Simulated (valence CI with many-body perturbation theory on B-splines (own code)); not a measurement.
# The 41-electron sequence from Nb to Ts76+

Computed by relativistic CI+MBPT: five valence electrons over a frozen Dirac-Fock core [Kr], a basis of 7 s, 7 p, 8 d, 6 f, 4 g, 1 h functions for each j, with the one-electron correlation potential Σ1, the two-electron term Σ2, the three-electron term Σ3, Breit, model QED; selected CI, second order for the rest, scaled by the run's own slope (own B-spline code, finite nucleus). Basis and details of the method differ along the sequence, and some ions are missing.

Excitation energies in eV above the lowest level of each ion. Labels name the leading LS component, so a column can jump where levels mix; a blank means that no level of the computed list carries the label, and where several do, the lowest of them is shown. The ionisation energies from NIST are mostly theoretical or semi-empirical. By estimate, terms of the open shell hold to 2 to 4 % up to charges of about 25 and to about 1 % beyond; near the neutral end and where shells cross, configurations can be misplaced by 0.1 to 0.6 eV.

```tsv
Ion	Lowest level	IE (eV)	IE, NIST (eV)	4d⁵ ⁴G_7/2	4d⁵ ⁶S_5/2	4d⁵ ⁴D_3/2	4d⁵ ²D_5/2	4d⁵ ²F_7/2	4d⁵ ²D_3/2	4d⁵ ²G_9/2
Nb	4d⁴5s ⁶D_1/2	6.6873	6.75885		1.363					
Pd5+	4d⁵ ⁶S_5/2	83.902	84.1 ± 2	3.450	0	4.545	5.445	6.072	5.570	
Sb10+	4d⁵ ⁶S_5/2	214.52	214 ± 2.4	4.670	0	5.020		7.484	9.017	7.597
Ba15+	4d⁵ ⁶S_5/2	390.25	390 ± 3	5.766	0	6.051	8.308	9.264	12.55	9.716
Pm20+	4d⁵ ⁶S_5/2	609.64	609 ± 4	7.165	0	7.459	10.98	17.89	12.63	12.93
Dy25+	4d⁵ ⁶S_5/2	872.6	872 ± 4	9.686	0	10.04	15.66	13.84	17.12	27.07
Lu30+	4d⁵ ⁴P_5/2	1179.2	1178 ± 4	13.91	9.580	14.34	23.50	18.83	23.40	37.62
Os35+	4d⁵ ⁴P_5/2	1529.1	1528 ± 5	20.04	15.24	20.58	57.66	25.70	31.58	51.68
Tl40+	4d⁵ ⁴P_5/2	1922.3	1920 ± 4	28.35	23.14	29.00	32.79	34.73	41.85	31.39
Fr46+	4d⁵ ²D_5/2	2451.2	2450 ± 4	41.69	36.02	42.47	0	48.92	57.45	45.19
Cm55+	4d⁵ ²D_5/2	3361.6	3360 ± 5	70.19	63.81	71.20	0	78.70	89.20	74.34
Md60+	4d⁵ ²D_5/2	3928.3	3926 ± 10	91.37	84.61	92.52	0	100.6	112.2	95.88
Sg65+	4d⁵ ²D_5/2	4538.6	4540 ± 30	117.1	110.0	118.4	0	127.1	139.7	122.0
Rg70+	4d⁵ ²D_5/2	5192.6		148.1	140.5	149.5	0	158.7	172.4	153.3
Ts76+	4d⁵ ²D_5/2	6035.2		193.1	185.1	194.7	0		219.5	198.7
```

Problem. Does the computed ground configuration or its J change in this range?

Solution. Yes, from 4d⁴5s ⁶D_1/2 in Nb to 4d⁵ ⁶S_5/2 in Pd5+.

Shares of the ionisation energy in eV, for some of the ions:

```csv
Ion,Σ1,Σ2,Σ3,Breit,QED
Nb,0.232,-0.381,-0.0616,-0.00327,-0.00426
Sb10+,1.82,1.91,0.0263,0.0409,0.00688
Pm20+,2.22,2.58,0.0313,-0.0127,0.0134
Lu30+,2.51,3.14,0.105,-0.306,0.0327
Tl40+,2.69,3.52,0.0584,-0.757,0.0471
Cm55+,2.87,3.91,-0.0439,-1.86,0.0485
Sg65+,2.94,4.16,-0.110,-2.96,0.0207
Ts76+,2.95,4.39,-0.188,-4.53,-0.0680
```

Run times: 15 timed runs behind this needed 1.8 to 23 min of wall time each (median 5.5 min), on one thread of various Arm Neoverse and Intel Xeon processors. The hosts were shared with other jobs, which can slow a run.
